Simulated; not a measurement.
Two spin states of each member, N+XY, Y = methyl. Gas-phase values, no solvent. Strings in code marks are SMILES.

Quantity: adiabatic spin-state energy, in kJ/mol. Some species have an unstable restricted or a spin-contaminated DFT solution; their geometries come from it and their DFT energies are left out. Coupled cluster starts from unrestricted HF for open shells and from restricted HF for singlets.

Starting species: `O=C[N+]C` (charge +1, multiplicity 1). Species formed or compared: `C[N+]C=O`: multiplicity 3 minus multiplicity 1 (charge +1, multiplicity 3), with this geometry (Å):

```xyz
8

C      1.1089     0.1054     0.0769
N     -0.0733    -0.3371    -0.4994
C     -1.4691    -0.2000    -0.1922
O     -1.6677     0.4468     0.7905
H      1.1996    -0.2804     1.1078
H      1.9488    -0.2581    -0.5292
H      1.1268     1.2091     0.1137
H     -2.1739    -0.6857    -0.8679
```

### Question
What adiabatic spin-state energy does frozen-core SC-NEVPT2@CASSCF(6e,6o)/cc-pVTZ // B3LYP-D3(BJ)/def2-TZVP give?

### Answer
11.60 kJ/mol.
